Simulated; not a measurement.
# A series of barriers

1,2-elimination: in every member these bonds form or tighten: H–O; these break or loosen: Al–O, H–S. Only the spectator groups change.

Gas-phase electronic energies, without zero-point energy, by CCSD(T) at an estimated basis limit (MP2 extrapolated from triple and quadruple zeta, plus CCSD(T) − MP2 in triple zeta); the program, def2-TZVPP and QZVPP, frozen cores, on PBE0-D4/def2-TZVP structures. Extrapolation: Hartree–Fock as exp(−7.88 √X), correlation as X^−2.97. All energies, in eV, count from the reactant; the end structure is reached by relaxing down from the saddle. Brackets give SMILES, or, where every atom is bracketed, only which atoms are joined. Steps whose reference was doubtful or whose search ended elsewhere are left out.

| reactants | products | saddle | end structure |
| --- | --- | --- | --- |
| AlH₃SO ([OH][AlH][SH]) | AlHS ([AlH][S]) + H₂O, still joined by a dative Al–O bond | 1.637 | 1.419 |
| CH₅AlOS ([CH3][Al]([OH])[SH]) | CH₃AlS ([CH3][Al][S]) + H₂O, still joined by a dative Al–O bond | 1.612 | 1.425 |
| CH₅AlO₂S ([CH3][O][Al]([OH])[SH]) | AlHSO ([OH][Al][S]) + CH₄O ([CH3][OH]), still joined by a dative Al–O bond | ? | 1.155 |
| C₂H₇AlOS ([CH3][O][Al]([CH3])[SH]) | CH₃AlS ([CH3][Al][S]) + CH₄O ([CH3][OH]), still joined by a dative Al–O bond | 1.476 | 1.234 |

(1) What is the height of the saddle for CH₅AlO₂S ([CH3][O][Al]([OH])[SH])? (To be estimated.)

T1 diagnostic: at most 0.014.

For scale, one of the runs: CCSD(T)/def2-TZVPP, 275 basis functions, launched by `dft run in.yaml --threads 8 --pin off --events-out ev --progress --plain --max-ram 19148MiB`. The run took 60 s on 8 CPU threads of a Oxide Virtual Turin-like (shared host), with 7.2 GiB of host memory at its peak.

## Answers

(1) By the calculation: 1.543 eV relative to the reactant, between the members at 1.476 and 1.612.
